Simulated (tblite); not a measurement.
Compound: C8H15P.
SMILES with atom numbers: `[CH2:1]=[CH:2][CH2:3][P:4]([CH3:5])[CH:6]1[CH2:7][CH2:8][CH2:9]1` (hydrogens: H10, H11 on C1; H12 on C2; H13, H14 on C3; H15, H16, H17 on C5; H18 on C6; H19, H20 on C7; H21, H22 on C8; H23, H24 on C9)

Cartesian coordinates in Å at the GFN2-xTB level; atoms count from 1:
```
atom  x, y, z in Å
C1    -3.8611   -0.2645   -0.1566
C2    -2.8244   -0.7959    0.4666
C3    -1.5380   -0.0918    0.7095
P4    -0.1626   -0.8766   -0.2960
C5    -0.6464   -0.2155   -1.9551
C6     1.1453    0.3812    0.1219
C7     1.8040    0.2134    1.5041
C8     3.1861    0.2772    0.8399
C9     2.5197    0.1600   -0.5377
H10   -3.8444    0.7501   -0.5210
H11   -4.7714   -0.8149   -0.3221
H12   -2.8668   -1.8184    0.8189
H13   -1.2444   -0.1909    1.7587
H14   -1.6139    0.9693    0.4564
H15    0.1326   -0.4558   -2.6762
H16   -0.7951    0.8634   -1.9243
H17   -1.5706   -0.7002   -2.2651
H18    0.7619    1.3930   -0.0414
H19    1.5856    0.9909    2.2342
H20    1.5953   -0.7591    1.9495
H21    3.6846    1.2331    0.9903
H22    3.8747   -0.5229    1.1030
H23    2.8170    0.9002   -1.2783
H24    2.6206   -0.8342   -0.9717
```

Computed with GFN2-xTB (tblite): harmonic, unscaled wavenumbers at the GFN2-xTB geometry, gas phase. The method is semi-empirical: single wavenumbers can be off by several per cent or more. One conformer, not necessarily the lowest.

Harmonic wavenumbers (cm⁻¹): 44.3, 45.3, 71.1, 77.2, 111.4, 155.3, 178.4, 239.5, 268.7, 300.9, 329.6, 416.0, 584.1, 601.1, 715.3, 751.7, 764.7, 800.6, 813.3, 833.5, 872.9, 886.1, 900.5, 955.7, 986.5, 998.4, 1016.4, 1038.1, 1042.0, 1059.6, 1069.5, 1105.0, 1166.6, 1184.0, 1185.6, 1190.7, 1214.0, 1226.0, 1250.1, 1261.5, 1268.5, 1290.0, 1316.9, 1408.5, 1432.2, 1444.2, 1453.7, 1471.2, 1471.8, 1492.8, 1709.1, 2906.2, 2934.9, 2939.3, 2983.1, 2983.8, 2987.6, 2999.7, 3002.1, 3010.7, 3011.6, 3014.9, 3015.2, 3055.6, 3095.6, 3124.6.

A = 3190, B = 708.4, C = 627.0 MHz; mass 142.091 u (most abundant isotopes); point group C1, symmetry number 1.

Question: Zero-point energy?

Answer: Half the sum of the wavenumbers: 45268 cm⁻¹ = 129.43 kcal/mol.

Question: Entropy at 350 K, 1 bar (ideal gas, RRHO, classical rotation)?

Answer: Translation 41.59, rotation 30.29, vibration 43.55: S = 115.4 cal/(mol K).

Question: And Cp and H(350 K) − H(0)?

Answer: Cp = 50.14 cal/(mol K), of which vibrations give 42.19 (their classical limit is 66 R = 131.2); H(350 K) − H(0) = 10.31 kcal/mol without the zero-point energy, 7.52 from vibrations.

Question: Blend soft modes into free rotors: weight 1/[1 + (100 cm⁻¹/ν̃)⁴] for the oscillator and the rest for a rotor with moment μB/(μ + B), μ = h/(8π²ν), B = 10⁻⁴⁴ kg m². What vibrational entropy results?

Answer: 38.67 cal/(mol K) in place of 43.55, which changes −T·S at 350 K by +1.71 kcal/mol.

Question: Which modes carry the vibrational entropy at 350 K?

Answer: 44.3 cm⁻¹: 5.37; 45.3 cm⁻¹: 5.33; 71.1 cm⁻¹: 4.44; 77.2 cm⁻¹: 4.28; 111.4 cm⁻¹: 3.56; 155.3 cm⁻¹: 2.91 cal/(mol K); the other 60 give 17.66 together.

Hindered rotation and anharmonicity are outside this model. Other conformers, if any are populated, would add a mixing term that is left out. The structure is chiral; the term R ln 2 for an equal mix with its mirror image is left out.

Time and hardware: the GFN2-xTB harmonic vibrations run behind this (24 atoms in its input) took 1.1 s of wall time on one thread of Arm Neoverse V1, with a peak memory of 0.18 GiB. The host was shared with other jobs.
